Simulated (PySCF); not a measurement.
Static response to an electric field

Species: C2H11B4N3.
Atom-mapped SMILES: `[CH3:1][B:2]([CH3:3])[N:4]1[BH:5][NH:6][BH:7][NH:8][BH:9]1` (hydrogens: H10, H11, H12 on C1; H13, H14, H15 on C3; H16 on B5; H17 on N6; H18 on B7; H19 on N8; H20 on B9)

Geometry (PBE0-D3(BJ)/def2-SVP, Å), atoms numbered from 1 in this order:
```xyz
20
C2H11B4N3 angstrom
C     -2.2824   -1.0641   -0.4911
B     -1.3100    0.1705   -0.3383
C     -1.9383    1.6147   -0.4506
N      0.1182   -0.0155   -0.1006
B      0.7493   -1.2978   -0.3322
N      2.1458   -1.4462   -0.1000
B      2.9714   -0.3872    0.3771
N      2.3271    0.8619    0.6132
B      0.9401    1.0766    0.3773
H     -1.9784   -1.9694    0.0519
H     -3.3109   -0.7969   -0.2026
H     -2.3288   -1.3366   -1.5622
H     -2.8586    1.6054   -1.0547
H     -2.2427    1.9363    0.5633
H     -1.2606    2.3895   -0.8345
H      0.1228   -2.2437   -0.7421
H      2.5656   -2.3474   -0.2862
H      4.1546   -0.5398    0.5716
H      2.8770    1.6382    0.9568
H      0.4717    2.1648    0.6050
```

Level: B3LYP/def2-SVPD (PySCF), static field, nuclei fixed, core orbitals frozen in the response. The polarisability tensor in these axes (au):

```
x   123.31  -4.00   9.54
y    -4.00 103.06   6.57
z     9.54   6.57  73.40
```

Task: What are the eigenvalues, a third of the trace, and Δα (Δα² = ½Σ(αi − αj)² over the three pairs)?

Result: Principal values 70.07, 104.28 and 125.42 au; mean 99.92 au = 14.81 Å³ = 16.47 × 10⁻⁴⁰ C²·m²/J; Δα = 48.38 au (48 % of the mean).

Task: What is the dipole moment, and where does it point?

Result: (0.88, -0.11, 0.14) D, 0.90 D in size, pointing from the negative to the positive side. Measured along this direction, the outermost atoms are H11 and H13 at the negative end and H18 at the positive end.

Task: Refractivity n − 1 of an ideal gas of it at 298.15 K and 1 atm, from the electronic α?

Result: N = p/kT = 2.4615 × 10¹⁹ cm⁻³, so n − 1 = 2π × N × 14.81 × 10⁻²⁴ cm³ = 2290 × 10⁻⁶ at long wavelengths, for an ideal gas.

Task: Estimate the molar refractivity from the static electronic polarisability.

Result: Lorentz–Lorenz: R = (4π/3)N_A α = 2.5225 cm³/(mol·Å³) × 14.81 Å³ = 37.4 cm³/mol, in the limit of long wavelengths.

Task: Directions of the eigenvectors, and the extent of the frame along each?

Result: Largest value along (0.98, -0.13, 0.16), where the nuclei span 7.40 Å; middle along (0.09, 0.97, 0.23), 4.61 Å; least along (-0.19, -0.21, 0.96), 1.92 Å. The response follows the extents in order.

Geometry: PBE0-D3(BJ)/def2-SVP; no solvent, vibrations or thermal averaging.

The TDDFT B3LYP/def2-SVPD run behind this (20 atoms in its input) needed 18 min on one thread of Intel Xeon at 2.5 GHz, with a peak memory of 1.1 GiB. The host was shared with other jobs.
